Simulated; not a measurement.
## Worked example: BH(NH2)2 + Si(CH3)(NH2)3 → B(NH2)3 + SiH(CH3)(NH2)2

Species: BH(NH2)2, singlet; Si(CH3)(NH2)3, singlet; B(NH2)3, singlet; SiH(CH3)(NH2)2, singlet. The partners trade H for NH2: B–H and Si–NH2 bonds give way to B–NH2 and Si–H.

Shapes, held fixed at every level: PBE0-D4/def2-TZVP. Flexible molecules stand in one conformer, not always the lowest. Programs: an electronic-structure code. Electronic energies: no zero-point or thermal term.

At CCSD(T)/CBS estimate; 1 Eh = 2625.50 kJ/mol:

| species | energy (Eh) |
| --- | --- |
| BH(NH2)2 | -137.294211 |
| Si(CH3)(NH2)3 | -496.785457 |
| B(NH2)3 | -192.643510 |
| SiH(CH3)(NH2)2 | -441.433387 |

Q: Work out ΔE of the reaction at this level.

A: 
1. Products less reactants: (-192.643510) + (-441.433387) − [(-137.294211) + (-496.785457)] = 0.002771 Eh = +7.3 kJ/mol.

Other levels give -12.3 (HF/def2-SVP) to +7.0 kJ/mol (r2SCAN-D4/def2-TZVPP). No measured value is set beside it here. The CBS estimate extrapolates MP2 from def2-TZVPP and def2-QZVPP and adds CCSD(T) − MP2 in the triple-zeta set, cores frozen.

Run times: 27 of the runs behind this (inputs of 8 to 14 atoms) took 0.65 s to 2.9 min of wall time each (median 5 s), on 2 to 4 threads of Arm Neoverse V2 or Intel Xeon at 2.8 GHz (where recorded), plus one NVIDIA H100 GPU for one of the runs. Some hosts and some GPUs were shared, so the times are rough. The program was a development build.
